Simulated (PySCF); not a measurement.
Two species compared at the same levels of theory.

First species: C4H4F (charge +1).
InChI=1S/C4H4F/c1-3-2-4(3)5/h2H,1H3/q+1

Second species: Bromocyclobutane, C4H7Br.
SMILES: `BrC1CCC1`

Levels: CAM-B3LYP/def2-SVPD for HOMO energy, LUMO energy, HOMO–LUMO gap, static isotropic polarisability and electronic spatial extent ⟨r²⟩ about the centre of nuclear charge; TDDFT CAM-B3LYP/def2-SVPD for lowest singlet excitation; TDA CAM-B3LYP/def2-SVPD for lowest triplet excitation (Tamm–Dancoff); ΔSCF CAM-B3LYP/def2-SVPD for vertical ionisation energy; PBE0-D3(BJ)/def2-SVP for rotational constant A and rotational constant C. Geometries: PBE0-D3(BJ)/def2-SVP. Each species is one conformer at its optimised geometry, gas phase, non-relativistic unless stated. Electronic properties by PySCF.

(1) Which of the two has the higher static isotropic polarisability, and by how much?

(2) Which has the higher vertical ionisation energy?

(3) Which has the higher HOMO–LUMO gap?

(4) Which of the two has the higher rotational constant A, and by how much?

(5) Which has the higher LUMO energy?

(6) Which of the two has the higher S1 energy, and by how much?

(7) Which of the two has the higher rotational constant C, and by how much?

(8) Which has the higher ⟨r²⟩?

Answers

(1) The second: 68.5 au against 38.4 au, a difference of 30.1 au.

(2) The first: 18.83 eV against 10.15 eV, a difference of 8.68 eV.

(3) The first: 11.40 eV against 9.98 eV, a difference of 1.42 eV.

(4) The first: 12.691 GHz against 10.090 GHz, a difference of 2.601 GHz.

(5) The second: 0.89 eV against -6.13 eV, a difference of 7.02 eV.

(6) The first: 7.00 eV against 6.23 eV, a difference of 0.77 eV.

(7) The first: 2.933 GHz against 1.494 GHz, a difference of 1.439 GHz.

(8) The second: 782 bohr² against 397 bohr², a difference of 385 bohr².

On the first: In wavenumbers S1 is 56400 cm⁻¹ (1 eV = 8065.54 cm⁻¹). The polarisability is 5.69 Å³ as a volume (1 au = 0.148185 Å³), or 1.07 au for each of the 36 electrons.

On the second: S1 lies 3.75 eV below the HOMO–LUMO gap. No computed singlet falls in the visible range (750 to 380 nm, 1.65 to 3.26 eV); S1 lies 2.97 eV above its blue end. Relativistic effects, spin–orbit coupling among them, are left out although an element past zinc is present.

Wall time of the runs with 9 to 12 atoms in the input: PBE0-D3(BJ)/def2-SVP geometry optimisation (2 runs), 13 to 54 s each; TDDFT CAM-B3LYP/def2-SVPD (2 runs), 61 to 74 s each. They ran on one thread (processor not recorded). Each time covers all that its run computed.
